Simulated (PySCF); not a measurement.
## Telling isomers of C₇H₁₁OP apart by NMR

- σ from GIAO-PBE0/pcSseg-1
- geometry from GFN2-xTB
- run in PySCF
- rapidly exchanging positions averaged, relativity neglected, one conformer, gas phase

δ = σ(ref) − σ, references computed at the same level: 1H (31.72 ppm) and 13C (186.93 ppm) vs TMS. Splittings of carbon signals by F and P are missing where no couplings were computed. Where no couplings were computed, multiplicities follow the n + 1 count of equivalent neighbours, and m marks all less simple cases (inequivalent or close neighbours, rings, F or P nearby). Shifts are as computed. Against solution values, carbons near 30 ppm lie about +3 ppm off and those near 130 ppm about +5 ppm. Of 1211 compounds with measured shifts, 218 miss one by over three times the rms of a fit or turn the order of signals round; such compounds aren't used in these exercises.

(1) Tabulate the signals of `COc1[pH]cc(C)c1C`, `C=CC1=C(C(C)C)[P@@H]1=O`, `C=CCP=C=C(C)OC`, `COc1cc(C)[pH]c1C` and their relative energies.

(2) What is the quickest way to tell C=CCP=C=C(C)OC from COc1cc(C)[pH]c1C?

(3) What is the quickest way to tell COc1[pH]cc(C)c1C from C=CCP=C=C(C)OC?

(4) What is the quickest way to tell C=CC1=C(C(C)C)[P@@H]1=O from C=CCP=C=C(C)OC?

Answers

(1) 
```json
{"SMILES": "COc1[pH]cc(C)c1C", "carbon types": "3×C 1×CH 3×CH3", "δC": "176.5, 160.8, 128.4, 112.0, 60.0, 21.6, 12.5", "δH": "5.67 (m, 1H), 4.95 (m, 1H), 3.92 (s, 3H), 2.23 (s, 3H), 2.10 (s, 3H)", "E rel. (kcal/mol)": "0.0"}
{"SMILES": "C=CC1=C(C(C)C)[P@@H]1=O", "carbon types": "2×C 2×CH 1×CH2 2×CH3", "δC": "176.9, 161.6, 137.4, 129.8, 32.4, 24.6, 22.9", "δH": "7.72 (m, 1H), 6.98 (m, 1H), 6.19 (m, 1H), 6.14 (m, 1H), 3.10 (m, 1H), 1.34 (d, 3H), 1.13 (d, 3H)", "E rel. (kcal/mol)": "19.8"}
{"SMILES": "C=CCP=C=C(C)OC", "carbon types": "2×C 1×CH 2×CH2 2×CH3", "δC": "268.8, 157.2, 145.7, 118.0, 55.0, 41.3, 18.6", "δH": "6.25 (m, 1H), 5.17 (m, 1H), 5.12 (m, 1H), 3.80 (s, 3H), 2.67 (m, 2H), 2.28 (s, 3H)", "E rel. (kcal/mol)": "42.7"}
{"SMILES": "COc1cc(C)[pH]c1C", "carbon types": "3×C 1×CH 3×CH3", "δC": "165.4, 154.7, 132.0, 119.0, 58.2, 21.4, 13.8", "δH": "6.76 (m, 1H), 4.69 (m, 1H), 3.99 (s, 3H), 2.37 (m, 3H), 2.14 (m, 3H)", "E rel. (kcal/mol)": "0.0"}
```

Energies are electronic energies at PBE0/pcSseg-1 on these geometries, without zero-point or thermal terms, each for the one conformer computed, which needn't be the lowest.

(2) Both give the same number of carbon signals, but DEPT or the intensities differ. The first has a cumulene carbon (C) at 268.8 ppm, the second a unsaturated ring carbon (C) at 119.0 ppm. Their most deshielded carbons lie at 268.8 and 165.4 ppm. In the proton spectra the most deshielded non-exchanging signals are 6.25 (m, 1H) and 6.76 (m, 1H).

(3) Both give the same number of carbon signals, but DEPT or the intensities differ. The first has a unsaturated ring CH at 112.0 ppm, the second a cumulene carbon (C) at 268.8 ppm. Their most deshielded carbons lie at 176.5 and 268.8 ppm. In the proton spectra the most deshielded non-exchanging signals are 5.67 (m, 1H) and 6.25 (m, 1H).

(4) Both give the same number of carbon signals, but DEPT or the intensities differ. The first has an allylic sp3 CH at 32.4 ppm, the second a cumulene carbon (C) at 268.8 ppm. Their most deshielded carbons lie at 176.9 and 268.8 ppm. In the proton spectra the most deshielded non-exchanging signals are 7.72 (m, 1H) and 6.25 (m, 1H).

Run times: 4 timed runs behind this (PBE0/pcSseg-1 NMR shielding; inputs of 20 atoms) needed 34 s to 2.1 min of wall time each, on one thread of Arm Neoverse V1 or Intel Xeon 6975P-C (where recorded). Some hosts were shared, so the times are rough.
